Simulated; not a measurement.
All-electron atom: Md64+ in [Kr] 4d1 (the NIST ground configuration). All-electron calculation, Dirac Kohn-Sham, exchange-only PBE, spin-unpolarised, spherical densities, finite nucleus; open shells fill j = l - 1/2 first; Fermi nuclear charge, rms radius 5.89 fm (estimated from 0.836 A^(1/3) + 0.57 fm). Program: a radial shooting solver on a logarithmic mesh with Libxc functionals.

Normalised radial functions P(r) = r R(r) (large component), r in bohr:

```
   r/bohr * 4s1/2 (the largest magnitude, 2.36, reaches the edge; | marks zero)
0.0008982                             |    *
 0.001277                             |     *
 0.001831                             |      *
 0.002603                             |       *
 0.003731                             |       *
 0.005305                             |       *
 0.007604                             |     *
  0.01081                             |  *
  0.01537                          *  |
  0.02204                    *        |
  0.03133                 *           |
  0.04491                      *      |
  0.06386                             |     *
  0.09153                             |                *
   0.1301                             |       *
   0.1851            *                |
   0.2652  *                          |
   0.3771               *             |
   0.5406                           * |
   0.7686                             *
```

4s1/2: eigenvalue -5285.8 eV, 3 radial nodes at r = 0.0129, 0.0550, 0.147 bohr, <r> = 0.252 bohr, 90 % of the charge inside 0.359 bohr.

The run behind this took 0.12 s (wall time) on one thread (processor not recorded).
